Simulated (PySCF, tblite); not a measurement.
C2H13Si4 (doublet state).
Z-matrix (Å and degrees, GFN2-xTB geometry), rows numbered from 1:
```
C 
Si  1  1.9078
Si  2  2.3267  1  109.26
Si  2  2.3662  1  109.28  3   126.14
C   4  1.8320  2  110.74  1    -1.09
Si  5  1.8592  4  127.15  2    84.16
H   1  1.0869  2  111.59  3    56.05
H   1  1.0869  2  111.26  3   -64.06
H   1  1.0863  2  111.35  3   176.28
H   2  1.4812  1  104.53  3  -117.93
H   3  1.4649  2  111.83  1  -160.94
H   3  1.4665  2  111.49  1    79.70
H   3  1.4663  2  113.92  1   -40.31
H   4  1.4733  2  106.83  1  -122.89
H   4  1.4677  2  108.28  1   121.45
H   5  1.0835  4  116.02  2   -84.00
H   6  1.4668  5  109.95  4   176.24
H   6  1.4747  5  111.54  4   -64.08
H   6  1.4672  5  110.45  4    55.10
```

Jobs on this species (19 atoms, 81 electrons) with PySCF (density fitting) and tblite. Hardware of each: one thread of an AMD EPYC (shared host). The host was shared with other jobs, so the times are rough.

| level and settings | work | basis functions | SCF cycles | wall time |
| --- | --- | --- | --- | --- |
| UKS B3LYP, pcH-1 on C H Si, non-relativistic, mean-field spin-orbit, GIAO | unrestricted SCF, g, hyperfine, density and orbital grids written | 320 | ? | ? |
| GFN2-xTB | Hessian by finite differences | – | – | – |
| GFN2-xTB | L-BFGS relaxation | – | – | – |

Problem. Fill in the missing figures.

Solution. 
- UKS B3LYP, pcH-1 on C H Si, non-relativistic, mean-field spin-orbit, GIAO; unrestricted SCF, g, hyperfine, density and orbital grids written: 3.8 min, 12 SCF cycles
